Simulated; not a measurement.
U, 92 electrons, occupied as [Hg] 5f3 6p5 6d2 7s2 (not the ground configuration).

Method: scalar-relativistic Kohn-Sham, r2SCAN, spin-polarised, spherical densities, finite nucleus; open shells are filled with parallel spins first (spin-orbit coupling, left out, can overturn this in heavy ions); meta-GGA in the generalised Kohn-Sham scheme; Fermi nuclear charge, rms radius 5.8571 fm; computed with a radial shooting solver on a logarithmic mesh with Libxc functionals.

Energy parts (eV):
| part | energy |
|---|---|
| total | -760939.90 |
| kinetic | 893707.19 |
| electron-nucleus | -1924876.86 |
| Hartree | 283074.97 |
| exchange-correlation | -12845.20 |

Orbitals (lengths in bohr, moments of r in powers of bohr):
orbital,occ.,eigenvalue (eV),<r>
1s up,1,-116053.4,0.01366
1s down,1,-116053.3,0.01366
2s up,1,-21738.76,0.05732
2s down,1,-21738.71,0.05732
2p up,3,-18070.32,0.05340
2p down,3,-18070.25,0.05340
3s up,1,-5505.630,0.1478
3s down,1,-5505.226,0.1478
3p up,3,-4483.394,0.1520
3p down,3,-4482.967,0.1520
3d up,5,-3591.543,0.1384
3d down,5,-3591.193,0.1384
4s up,1,-1413.409,0.3201
4s down,1,-1413.138,0.3202
4p up,3,-1078.187,0.3445
4p down,3,-1077.982,0.3446
4d up,5,-738.1938,0.3578
4d down,5,-737.9491,0.3578
4f up,7,-378.4801,0.3548
4f down,7,-378.0596,0.3547
5s up,1,-317.3061,0.6697
5s down,1,-315.9162,0.6686
5p up,3,-214.2358,0.7529
5p down,3,-212.4163,0.7511
5d up,5,-104.1420,0.8846
5d down,5,-101.7881,0.8809
6s up,1,-52.0743,1.474
6s down,1,-48.6404,1.471
6p up,3,-26.8322,1.802
6p down,2,-23.3360,1.809
5f up,3,-6.1501,1.441
7s up,1,-5.1330,3.807
7s down,1,-3.9933,4.244
6d up,2,-3.8611,2.906
5f down,0,-2.9374,1.456
6d down,0,-1.4746,3.446

The highest occupied level is 6d up at -3.861 eV. Summed over all electrons, <r^2> = 106.1 bohr^2, which gives a Langevin (diamagnetic) susceptibility term of -84 x 10^-6 cm^3/mol. The density falls to 0.001 e/bohr^3 at r = 5.38 bohr. Spin moment in Bohr magnetons: 6.

Run on one thread of a shared host, so times are rough (Arm Neoverse N1): 0.39 s of CPU time, 0.39 s wall, 11 iterations on 2440 mesh points.
